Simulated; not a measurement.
Results of a calculation; reference values are marked as such.
Question: Spin polarisation of the 4f7 shell in Gd+. Start: [Xe] 4f(up 3.5, down 3.5) 5d(up 0.5, down 0.5) 6s(up 0.5, down 0.5); electrons of 4f are moved from spin down to spin up, other shells keep equal spins. Code: a radial shooting solver on a logarithmic mesh with Libxc functionals. Model: scalar-relativistic Kohn-Sham, PBE, spin-polarised, spherical densities, point nucleus. Estimate the energy gained and the exchange splitting at a moment of 7 Bohr magnetons.

Answer: At moment 7 the spin-polarisation energy is -9.365 eV and the 4f exchange splitting 5.333 eV, that is 0.762 eV per Bohr magneton; E = -I m^2/4 would give I = 0.764 eV.

Timing: of two timed runs behind this, the shorter took 0.33 s of wall time and the longer 0.35 s, on one thread (processor not recorded).
